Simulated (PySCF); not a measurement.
Species: C₈H₁₂O₃.
Structure used (PBE0-D3(BJ)/def2-SVP), in Å, numbered top down from 1:
```xyz
23
C8H12O3 angstrom
C     -0.1998   -2.3365    0.1875
C     -0.3003   -1.0142    0.1365
C      0.3471    0.1293    0.9102
C      1.5952    0.6183    0.2205
O      1.6283    1.4373   -0.6613
O      2.6787   -0.0088    0.6866
C      3.9005    0.3080    0.0430
C     -0.9061    0.9699    0.5857
C     -1.2745   -0.0668   -0.5102
O     -2.5743   -0.5292   -0.6233
C     -3.4274    0.3616   -1.2776
H     -0.8818   -2.9634   -0.3926
H      0.5489   -2.8267    0.8153
H      0.5733   -0.0852    1.9644
H      4.1173    1.3837    0.1185
H      3.8621    0.0381   -1.0230
H      4.6778   -0.2734    0.5522
H     -0.7278    2.0054    0.2678
H     -1.6322    0.9270    1.4091
H     -0.8860    0.2806   -1.4915
H     -4.4190   -0.1073   -1.3415
H     -3.0764    0.5893   -2.3035
H     -3.5290    1.3204   -0.7334
```

Method used: PySCF, PBE0-D3(BJ)/def2-SVP geometry optimisation, gas phase.

Take the most abundant isotopes and a rigid rotor. The values belong to one conformer with, in the numbering `[CH2:1]=[C:2]1[C@@H:3]([C:4](=[O:5])[O:6][CH3:7])[CH2:8][C@@H:9]1[O:10][CH3:11]`, C2–C3–C4–O5 85°, C3–C4–O6–C7 176°, C8–C9–O10–C11 79°, C1–C2–C3–C4 92°, C2–C3–C8–C9 -16°, C3–C8–C9–O10 135°, C1–C2–C9–C8 154°.

(1) What are A, B and C (MHz)?

(2) Classify the top.

(3) What does the inertial defect say?

(4) Give the other two planar moments, Paa and Pbb, and the rms extents of the mass along the axes.

(5) Which types of transition are allowed, and where do some lines up to J = 3 fall?

(6) Estimate the classical rotational partition function at 50 K, 200 K and 500 K.

## Answers

(1) Ia = 210.10, Ib = 824.49, Ic = 933.79 u·Å²; 505379 MHz·u·Å²/I gives A = 2405, B = 613.0, C = 541.2 MHz.

(2) A near-prolate asymmetric top. Ray's parameter κ = (2B − A − C)/(A − C) = -0.923; −1 is the prolate and +1 the oblate limit.

(3) Not planar: Δ = Ic − Ia − Ib = -100.80 u·Å². For a rigid frame Δ = −2 Σ m c², so Σ m c² = 50.40 u·Å² lies off the ab plane: 15.06 from hydrogen and 35.34 from heavier atoms. The atom farthest from that plane is 1.94 Å away.

(4) Paa = Σ m a² = (Ib + Ic − Ia)/2 = 774.09 and Pbb = Σ m b² = (Ia + Ic − Ib)/2 = 159.70 u·Å². With the mass M = 156.08 u, the rms extents √(P/M) along a, b and c are 2.23, 1.01, 0.57 Å.

(5) The dipole components are |μa| = 0.73 D, |μb| = 0.15 D, |μc| = 0.33 D. Intensities carry the squares of the components, which stand as 1.00 : 0.04 : 0.21 (a : b : c). Some lines, for components of 0.1 D or more:

```json
{"type": "b", "branch": "R", "J(Ka,Kc)": "2(0,2) ← 1(1,1)", "MHz": "514", "lower level (cm⁻¹)": "0.098"}
{"type": "c", "branch": "Q", "J(Ka,Kc)": "3(1,3) ← 3(0,3)", "MHz": "1622", "lower level (cm⁻¹)": "0.231"}
{"type": "c", "branch": "Q", "J(Ka,Kc)": "2(1,2) ← 2(0,2)", "MHz": "1723", "lower level (cm⁻¹)": "0.115"}
{"type": "b", "branch": "Q", "J(Ka,Kc)": "1(1,0) ← 1(0,1)", "MHz": "1864", "lower level (cm⁻¹)": "0.038"}
{"type": "b", "branch": "Q", "J(Ka,Kc)": "2(1,1) ← 2(0,2)", "MHz": "1938", "lower level (cm⁻¹)": "0.115"}
{"type": "a", "branch": "R", "J(Ka,Kc)": "2(0,2) ← 1(0,1)", "MHz": "2306", "lower level (cm⁻¹)": "0.038"}
{"type": "a", "branch": "R", "J(Ka,Kc)": "2(1,1) ← 1(1,0)", "MHz": "2380", "lower level (cm⁻¹)": "0.101"}
{"type": "b", "branch": "R", "J(Ka,Kc)": "1(1,1) ← 0(0,0)", "MHz": "2947", "lower level (cm⁻¹)": "0.000"}
{"type": "c", "branch": "R", "J(Ka,Kc)": "1(1,0) ← 0(0,0)", "MHz": "3018", "lower level (cm⁻¹)": "0.000"}
{"type": "a", "branch": "R", "J(Ka,Kc)": "3(1,3) ← 2(1,2)", "MHz": "3354", "lower level (cm⁻¹)": "0.173"}
{"type": "a", "branch": "R", "J(Ka,Kc)": "3(0,3) ← 2(0,2)", "MHz": "3454", "lower level (cm⁻¹)": "0.115"}
{"type": "a", "branch": "R", "J(Ka,Kc)": "3(1,2) ← 2(1,1)", "MHz": "3569", "lower level (cm⁻¹)": "0.180"}
{"type": "b", "branch": "R", "J(Ka,Kc)": "3(1,3) ← 2(0,2)", "MHz": "5076", "lower level (cm⁻¹)": "0.115"}
{"type": "c", "branch": "Q", "J(Ka,Kc)": "2(2,1) ← 2(1,1)", "MHz": "5377", "lower level (cm⁻¹)": "0.180"}
{"type": "b", "branch": "Q", "J(Ka,Kc)": "2(2,0) ← 2(1,1)", "MHz": "5380", "lower level (cm⁻¹)": "0.180"}
{"type": "b", "branch": "Q", "J(Ka,Kc)": "2(2,1) ← 2(1,2)", "MHz": "5593", "lower level (cm⁻¹)": "0.173"}
{"type": "b", "branch": "Q", "J(Ka,Kc)": "3(2,2) ← 3(1,3)", "MHz": "5702", "lower level (cm⁻¹)": "0.285"}
{"type": "b", "branch": "R", "J(Ka,Kc)": "2(2,1) ← 1(1,0)", "MHz": "7758", "lower level (cm⁻¹)": "0.101"}
{"type": "b", "branch": "R", "J(Ka,Kc)": "2(2,0) ← 1(1,1)", "MHz": "7831", "lower level (cm⁻¹)": "0.098"}
{"type": "c", "branch": "R", "J(Ka,Kc)": "3(2,1) ← 2(1,1)", "MHz": "8851", "lower level (cm⁻¹)": "0.180"}
{"type": "b", "branch": "R", "J(Ka,Kc)": "3(2,1) ← 2(1,2)", "MHz": "9066", "lower level (cm⁻¹)": "0.173"}
{"type": "c", "branch": "Q", "J(Ka,Kc)": "3(3,1) ← 3(2,1)", "MHz": "9133", "lower level (cm⁻¹)": "0.475"}
{"type": "b", "branch": "Q", "J(Ka,Kc)": "3(3,0) ← 3(2,1)", "MHz": "9133", "lower level (cm⁻¹)": "0.475"}
{"type": "b", "branch": "R", "J(Ka,Kc)": "3(3,1) ← 2(2,0)", "MHz": "12604", "lower level (cm⁻¹)": "0.360"}
{"type": "c", "branch": "R", "J(Ka,Kc)": "3(3,0) ← 2(2,0)", "MHz": "12604", "lower level (cm⁻¹)": "0.360"}
{"type": "c", "branch": "R", "J(Ka,Kc)": "3(3,1) ← 2(2,1)", "MHz": "12606", "lower level (cm⁻¹)": "0.359"}
{"type": "b", "branch": "R", "J(Ka,Kc)": "3(3,0) ← 2(2,1)", "MHz": "12606", "lower level (cm⁻¹)": "0.359"}
```

(6) Point group C1, symmetry number σ = 1; q = (√π/σ)·√((kT/h)³/(ABC)), k/h = 20836.6 MHz/K: 66700 at 50 K, 534000 at 200 K, 2110000 at 500 K.

No frequency check. Zero-point vibration and centrifugal distortion are left out. A rigid rotor knows nothing of internal rotation, which can split or shift real lines.

Cost: about 5 min of CPU time on one thread; the machine was shared, so the figure is rough. These figures are those of the optimisation.
